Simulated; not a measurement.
Q: The mean radii <r> (bohr) of the occupied orbitals of an atom or ion are listed with their occupations. All-electron calculation, Dirac Kohn-Sham, PBE, spin-unpolarised, spherical densities, point nucleus. Program: a radial shooting solver on a logarithmic mesh with Libxc functionals.

| orbital | occ. | <r> |
|---|---|---|
| 1s1/2 | 2 | 0.01138 |
| 2s1/2 | 2 | 0.04689 |
| 2p1/2 | 2 | 0.03730 |
| 2p3/2 | 4 | 0.04918 |
| 3s1/2 | 2 | 0.1231 |
| 3p1/2 | 2 | 0.1149 |
| 3p3/2 | 4 | 0.1361 |
| 3d3/2 | 4 | 0.1165 |
| 3d5/2 | 6 | 0.1225 |
| 4s1/2 | 2 | 0.2651 |
| 4p1/2 | 2 | 0.2619 |
| 4p3/2 | 4 | 0.3018 |
| 4d3/2 | 4 | 0.2947 |
| 4d5/2 | 6 | 0.3059 |
| 4f5/2 | 6 | 0.2873 |
| 4f7/2 | 8 | 0.2926 |
| 5s1/2 | 2 | 0.5349 |
| 5p1/2 | 2 | 0.5496 |
| 5p3/2 | 4 | 0.6324 |
| 5d3/2 | 4 | 0.6855 |
| 5d5/2 | 6 | 0.7130 |
| 6s1/2 | 2 | 1.158 |
| 6p1/2 | 2 | 1.270 |
| 6p3/2 | 4 | 1.510 |
| 5f5/2 | 5.57143 | 0.9408 |
| 5f7/2 | 7.42857 | 0.9674 |

Name the element and its charge. Open shells, if any, are shared by 2j + 1.

A: Z = 103, lawrencium, charge +4: Lr4+ in [Rn] 5f13. The 1s radius gives Z: for a bare nucleus <r> = (2 gamma + 1)/(2Z) with gamma = sqrt(1 - (Z/c)^2), 0.01126 bohr for Z = 103, and screening makes it slightly larger (0.01138 here). The occupations add up to 99, and the charge is Z minus that.

Timing: the calculation behind this took 0.26 s on one thread (processor not recorded).
